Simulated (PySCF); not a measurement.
## $^{29}$Si chemical shifts

Relativity neglected, single conformer, rapidly exchanging positions averaged, in vacuum. Shieldings: GIAO PBE0/pcSseg-1; structure optimised with GFN2-xTB; PySCF 2.14.

Shieldings were converted by a linear fit to measured shifts: $^{29}$Si: δ = 279.94 − 0.822σ (rms 8.9 ppm, 72 shifts, 25.8 ppm with the 6 outliers that the fit left out vs TMS, solution or neat liquid). Occasional misses reach two or three times the rms, and more in compound classes unlike the fitted ones.

Question: Give the $^{29}$Si shifts of `C/N=C/C(F)(F)[SiH2][SiH2]N`, `CCC[Si@](F)(CC)CCl`, `CC(C)=C(C=O)C[SiH2]Cl`, `FC(F)(F)S/C=C/O[SiH3]`, `CC[C@@](C)([SiH3])[C@@](C)(F)Cl`, `C=C[C@@](C=O)(C[SiH3])CCl`.

Answer: 
```csv
compound,environment,δ (ppm)
[CH3:1]/[N:2]=[CH:3]/[C:4]([F:5])([F:6])[SiH2:7][SiH2:8][NH2:9],"Si8: silicon bonded to N, Si, 2 H",-44.4
[CH3:1]/[N:2]=[CH:3]/[C:4]([F:5])([F:6])[SiH2:7][SiH2:8][NH2:9],"Si7: silicon bonded to C, Si, 2 H",-65.4
CCC[Si@](F)(CC)CCl,"silicon bonded to 3 C, F",16.3
CC(C)=C(C=O)C[SiH2]Cl,"silicon bonded to C, Cl, 2 H",-47.2
FC(F)(F)S/C=C/O[SiH3],"silicon bonded to O, 3 H",-39.2
CC[C@@](C)([SiH3])[C@@](C)(F)Cl,"silicon bonded to C, 3 H",-52.6
C=C[C@@](C=O)(C[SiH3])CCl,"silicon bonded to C, 3 H",-73.0
```

Question: Order these by $^{29}$Si shift, lowest first.
A. CC[Si@@H](F)C[C@H](C)CCl
B. FC(F)(F)S/C=C/O[SiH3]
C. CC(C)[SiH2][C@](C)(Cl)CF
D. CC(C)=C(C=O)C[SiH2]Cl
E. C[C@@H]([SiH3])[C@@](C)(CF)CCl

Answer: E (-65.4 ppm, silicon bonded to C, 3 H), D (-47.2 ppm, silicon bonded to C, Cl, 2 H), B (-39.2 ppm, silicon bonded to O, 3 H), C (-24.8 ppm, silicon bonded to 2 C, 2 H), A (17.0 ppm, silicon bonded to 2 C, F, H).

Run times: 11 timed runs behind this (PBE0/pcSseg-1 NMR shielding; inputs of 14 to 23 atoms) took 44 s to 2.1 min of wall time each (median 1.7 min), on one thread of various Arm Neoverse and Intel Xeon processors (where recorded). Some hosts were shared with other jobs.
